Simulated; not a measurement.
Computed with an electronic-structure code on PBE0-D4/def2-TZVP structures; ΔE is electronic, products minus reactants. CBS: MP2 limit from def2 TZ/QZ plus the TZ coupled-cluster correction, frozen cores. DFT in def2-TZVPP. B3LYP here is the variant with VWN-RPA as its local correlation; programs differ in this. Each species was taken in one conformer, which may not be the lowest.

`BOC(C)[SiH3]` + `N[SiH](N)Cl` → `N[Si](N)([SiH3])Cl` + `BOCC`  (formal exchange of groups at the Si–C bond)

`BOC(C)[SiH3]`:

Z-matrix (Å, degrees):
```
C
O 1 1.432
Si 1 1.900 2 107.7
C 1 1.514 2 109.1 3 123.0
H 1 1.099 2 108.7 3 -117.5
B 2 1.340 1 122.4 3 116.8
H 3 1.488 1 109.1 2 -177.7
H 3 1.486 1 109.6 2 62.6
H 3 1.486 1 109.6 2 -58.0
H 4 1.093 1 110.5 2 -179.4
H 4 1.092 1 110.9 2 -59.2
H 4 1.093 1 110.7 2 60.8
H 6 1.204 2 120.2 1 0.6
H 6 1.196 2 116.9 1 -179.5
```

`N[SiH](N)Cl`:

Cartesian coordinates in Å:
```
N -0.199 0.060 -1.435
Si 0.382 0.321 0.140
N -0.676 -0.451 1.219
Cl 2.328 -0.390 0.074
H 0.419 0.080 -2.228
H -1.152 0.276 -1.677
H 0.514 1.713 0.630
H -0.684 -0.193 2.193
H -0.931 -1.416 1.084
```

`N[Si](N)([SiH3])Cl`:

Z-matrix (Å, degrees):
```
Si
N 1 1.707
Si 1 2.342 2 118.7
N 1 1.701 2 106.6 3 -122.0
Cl 1 2.084 2 103.2 3 115.4
H 2 1.006 1 120.5 3 -83.0
H 2 1.007 1 120.3 3 65.9
H 3 1.490 1 110.7 2 -54.8
H 3 1.487 1 109.8 2 65.0
H 3 1.490 1 111.0 2 -174.8
H 4 1.009 1 119.8 2 -47.1
H 4 1.007 1 120.8 2 165.7
```

`BOCC`:

Cartesian coordinates in Å:
```
B 0.067 -1.135 -1.607
O -0.469 -0.101 -0.948
C 0.257 0.639 0.024
C -0.372 0.470 1.385
H -0.633 -1.699 -2.397
H 1.207 -1.463 -1.396
H 1.303 0.312 0.028
H 0.228 1.688 -0.285
H -1.420 0.772 1.365
H -0.319 -0.571 1.711
H 0.151 1.087 2.120
```

```tsv
species	B3LYP-D4 energy (Eh)
`BOC(C)[SiH3]`	-471.34164
`N[SiH](N)Cl`	-862.45681
`N[Si](N)([SiH3])Cl`	-1153.18702
`BOCC`	-180.61861
```

**Question.** Work out ΔE.

**Answer.** ΔE = (-1153.18702) + (-180.61861) − (-471.34164) − (-862.45681) = -0.00718 Eh = -4.5 kcal/mol. CCSD(T)/CBS gives -3.6 kcal/mol.

Largest T1 diagnostic among the species: 0.013.

Wall times of runs on species here (9 to 14 atoms): PBE0-D4/def2-TZVPP single point (4 runs), 1.7 to 5.5 s each; B3LYP-D4/def2-TZVPP single point (4 runs), 2.6 to 8 s each; PBE0-D4/def2-TZVP relaxation (4 runs), 19 to 57 s each; PBE0-D4/def2-TZVP vibrational analysis (3 runs), 76 s to 3.4 min each; CCSD(T)/def2-TZVPP single point (4 runs), 57 s to 4.6 min each. They ran on 2 to 4 threads of Arm Neoverse V1 or Arm Neoverse V2 (where recorded). Some hosts were shared with other jobs. The program was a development build.
